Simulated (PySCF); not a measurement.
# Electron correlation in Th⁷⁸⁺ (thorium, charge +78)

[Ne] 3s2, closed-shell 1S. Calculation: PySCF 2.14, in an uncontracted even-tempered set (16 s from 28 bohr⁻², ratio 2.5; 10 p from 37 bohr⁻², ratio 2.5; 4 d from 130 bohr⁻², ratio 2.7; 4 f from 200 bohr⁻², ratio 2.7); the non-relativistic Hamiltonian (point nucleus). Frozen: 1s2; 10 electrons correlated; the 17 highest virtual orbitals of each spin left out.

```json
{"level": "CCSD", "correlation energy (mhartree)": "-657.60"}
{"level": "(T)", "correlation energy (mhartree)": "-1.76"}
{"level": "CCSD(T)", "correlation energy (mhartree)": "-659.36"}
```

Diagnostics: T1 = 0.00014, D1 = 0.0004, largest double amplitude 0.086.

Question: Is a single reference adequate?

Answer: Mostly. T1 lies below 0.03, but a double amplitude of this size points to a near-degeneracy that CCSD handles and MP2 describes poorly.

At this charge a non-relativistic calculation is a model, useful for the Z dependence of the correlation energy.
